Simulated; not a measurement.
Values are calculated unless marked as measured or tabulated.
Co11+, configuration [He] 2s2 2p5.5 3s2 3p4.5 (fractional occupations, a model configuration). Code: a radial shooting solver on a logarithmic mesh with Libxc functionals. Model: scalar-relativistic Kohn-Sham, XLYP, spin-polarised, spherical densities, point nucleus; open shells are filled with parallel spins first.

Normalised radial functions P(r) = r R(r), r in bohr:

| r | 3s up | 3d up |
|---|---|---|
| 0.004593 | 0.1594 | 0.0000 |
| 0.005138 | 0.1751 | 0.0000 |
| 0.005747 | 0.1921 | 0.0001 |
| 0.006428 | 0.2103 | 0.0001 |
| 0.00719 | 0.2296 | 0.0001 |
| 0.008042 | 0.2500 | 0.0002 |
| 0.008995 | 0.2714 | 0.0002 |
| 0.01006 | 0.2935 | 0.0003 |
| 0.01125 | 0.3162 | 0.0004 |
| 0.01259 | 0.3390 | 0.0006 |
| 0.01408 | 0.3616 | 0.0008 |
| 0.01587 | 0.3849 | 0.0011 |
| 0.01775 | 0.4049 | 0.0015 |
| 0.01986 | 0.4224 | 0.0021 |
| 0.02221 | 0.4364 | 0.0029 |
| 0.02484 | 0.4456 | 0.0039 |
| 0.02779 | 0.4487 | 0.0054 |
| 0.03108 | 0.4440 | 0.0073 |
| 0.03477 | 0.4300 | 0.0099 |
| 0.03889 | 0.4049 | 0.0133 |
| 0.04349 | 0.3671 | 0.0179 |
| 0.04865 | 0.3152 | 0.0239 |
| 0.05441 | 0.2481 | 0.0319 |
| 0.06086 | 0.1652 | 0.0423 |
| 0.06862 | 0.0593 | 0.0569 |
| 0.07676 | -0.0540 | 0.0745 |
| 0.08585 | -0.1782 | 0.0970 |
| 0.09603 | -0.3089 | 0.1253 |
| 0.1074 | -0.4396 | 0.1606 |
| 0.1201 | -0.5622 | 0.2041 |
| 0.1344 | -0.6669 | 0.2568 |
| 0.1503 | -0.7427 | 0.3199 |
| 0.1681 | -0.7784 | 0.3938 |
| 0.188 | -0.7634 | 0.4788 |
| 0.2103 | -0.6898 | 0.5744 |
| 0.2352 | -0.5532 | 0.6790 |
| 0.2631 | -0.3548 | 0.7899 |
| 0.2967 | -0.0828 | 0.9110 |
| 0.3318 | 0.2103 | 1.0206 |
| 0.3712 | 0.5188 | 1.1199 |
| 0.4151 | 0.8161 | 1.2018 |
| 0.4643 | 1.0740 | 1.2587 |
| 0.5194 | 1.2658 | 1.2829 |
| 0.5809 | 1.3713 | 1.2679 |
| 0.6498 | 1.3810 | 1.2108 |
| 0.7268 | 1.2991 | 1.1134 |
| 0.8129 | 1.1430 | 0.9820 |
| 0.9093 | 0.9394 | 0.8272 |
| 1.017 | 0.7190 | 0.6623 |
| 1.147 | 0.4965 | 0.4905 |
| 1.283 | 0.3233 | 0.3478 |
| 1.435 | 0.1930 | 0.2305 |
| 1.605 | 0.1048 | 0.1417 |
| 1.795 | 0.0511 | 0.0796 |
| 2.007 | 0.0219 | 0.0403 |
| 2.245 | 0.0082 | 0.0181 |

3s up: eigenvalue -369.19 eV, 2 radial nodes at r = 0.0729, 0.307 bohr, <r> = 0.678 bohr, 90 % of the charge inside 0.991 bohr. 3d up (empty): eigenvalue -272.31 eV, 0 radial nodes, <r> = 0.639 bohr, 90 % of the charge inside 0.992 bohr.

Cost: the run behind this took 0.19 s (wall time) on one thread of Arm Neoverse N1. The host was shared with other jobs.
